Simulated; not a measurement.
Results of a calculation; reference values are marked as such.
Task: These are the eigenvalues of the occupied orbitals of an atom or ion with whole-number occupations (eV). Level of theory: scalar-relativistic Kohn-Sham, r2SCAN, spin-polarised, spherical densities, finite nucleus; meta-GGA in the generalised Kohn-Sham scheme; Fermi nuclear charge, rms radius of each element as measured or else 0.836 A^(1/3) + 0.57 fm (a radial shooting solver on a logarithmic mesh with Libxc functionals).

orbital  eigenvalue
1s        -116237.0
2s        -21921.99
2p        -18253.53
3s        -5688.562
3p        -4666.276
3d        -3774.512
4s        -1594.787
4p        -1259.354
4d        -919.1926
4f        -559.4599
5s        -493.9463
5p        -389.1799
5d        -275.9050
6s        -205.2421

Which element is it, and in what charge state? The configuration may be excited. Open shells, if any, are filled with parallel spins first.

Result: Z = 92, uranium, charge +12: U12+ in [Hg]. The list shows which subshells hold electrons but not how many an open one holds; the 1s level, -4271.6 hartree, gives Z - s = 92.4 by -(Z - s)^2/2, which with screening and relativity narrows Z to a few neighbours, and the depths of the outer levels then fix element, charge and occupations together.

The run behind this needed 0.23 s of wall time on one thread (processor not recorded).
